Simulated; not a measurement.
Ce7+, configuration [Kr] 4d9 5s2 5p4 (not the ground configuration). Calculated with a radial shooting solver on a logarithmic mesh with Libxc functionals: scalar-relativistic Kohn-Sham, r2SCAN, spin-polarised, spherical densities, finite nucleus; open shells are filled with parallel spins first (spin-orbit coupling, left out, can overturn this in heavy ions); meta-GGA in the generalised Kohn-Sham scheme; Fermi nuclear charge, rms radius 4.8771 fm.

Normalised radial functions P(r) = r R(r), r in bohr:

```
   r/bohr * 5p up (the largest magnitude, 0.943, reaches the edge; | marks zero)
 0.001703                             *
 0.002254                             *
 0.002958                             *
 0.003883                             *
 0.005097                             *
  0.00669                             |*
 0.008781                             |*
  0.01162                             | *
  0.01525                             | *
  0.02002                             |  *
  0.02628                             |    *
  0.03449                             |     *
  0.04527                             |      *
  0.05942                             |      *
  0.07862                             |    *
   0.1032                             |*
   0.1355                        *    |
   0.1778                   *         |
   0.2334                    *        |
   0.3063                            *|
   0.4053                             |          *
    0.532                             |               *
   0.6983                             |      *
   0.9166                  *          |
    1.203   *                         |
    1.579  *                          |
    2.089            *                |
    2.743                       *     |
      3.6                            *|
    4.725                             *
```

5p up: eigenvalue -105.83 eV, 3 radial nodes at r = 0.107, 0.316, 0.787 bohr, <r> = 1.50 bohr, 90 % of the charge inside 2.12 bohr.

The run behind this took 0.27 s of wall time on one thread (processor not recorded).
